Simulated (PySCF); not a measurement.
# Electron correlation in Th (thorium, neutral)

[Rn] 5f1 6d1 7s2, one real determinant (an excited configuration). All numbers are calculated (PySCF 2.14, scalar relativity by spin-free X2C-1e, in cc-pVDZ-X2C (9s8p6d4f1g, 100 functions)). Frozen: [Xe] 4f14 5d10; 12 electrons correlated.

```json
{"level": "CCSD", "correlation energy (mhartree)": "-271.26"}
{"level": "(T)", "correlation energy (mhartree)": "-14.11"}
{"level": "CCSD(T)", "correlation energy (mhartree)": "-285.37"}
```

Diagnostics: T1 = 0.023, D1 = 0.0879, largest double amplitude 0.092.

The real determinant used has ⟨L²⟩ near 18 against 30 for a pure H term, so it mixes terms. Spin-orbit coupling, absent here, splits the open shell strongly.

Cost of the coupled-cluster step: of the order of 22 core-seconds, for 12 correlated electrons.

The reference is one real determinant that mixes LS terms of this configuration.
